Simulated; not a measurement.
Gas-phase electronic energies from the program, PBE0-D4/def2-TZVP geometries. CBS: MP2 limit from def2 TZ/QZ plus the TZ coupled-cluster correction, frozen cores. This one scheme is used for every species. DFT in def2-TZVPP. B3LYP here is the variant with VWN-RPA as its local correlation; programs differ in this. For Ge outer-core shells are correlated without core-valence functions, which leaves a few kJ/mol of doubt a bond. Scalar relativity is left out up to krypton. One conformer a species, not always the lowest.

`[CH3][GeH2][C]#N` + `C#CO[SiH3]` → `C#C[O][GeH2][CH3]` + `N#C[SiH3]`  (redistribution)

```csv
species,B3LYP-D4 energy (Eh)
`[CH3][GeH2][C]#N`,-2211.07886
`C#CO[SiH3]`,-443.37984
`C#C[O][GeH2][CH3]`,-2270.23642
`N#C[SiH3]`,-384.21191
```

Task: Work out ΔE.

Result: ΔE = (-2270.23642) + (-384.21191) − (-2211.07886) − (-443.37984) = 0.01037 Eh = +27.2 kJ/mol. CCSD(T)/CBS gives +31.4 kJ/mol.

Largest T1 diagnostic among the species: 0.013.

In def2-TZVPP, CCSD(T) changes the Hartree–Fock value by −5.6 kJ/mol (the triples alone add −2.1 kJ/mol) and MP2 changes it by −5.4 kJ/mol. From PBE to PBE0 (25 % exact exchange), in def2-TZVPP and without D4, ΔE moves by +4.8 kJ/mol.

Wall-clock times of runs on species here (6 to 11 atoms): PBE0-D4/def2-TZVPP single point (4 runs), 0.65 to 4.7 s each; PBE0-D4/def2-TZVP vibrational analysis (3 runs), 17 s to 4.5 min each. They ran on 2 to 4 threads of Arm Neoverse V2 (where recorded). Some hosts were shared with other jobs. The program was a development build.
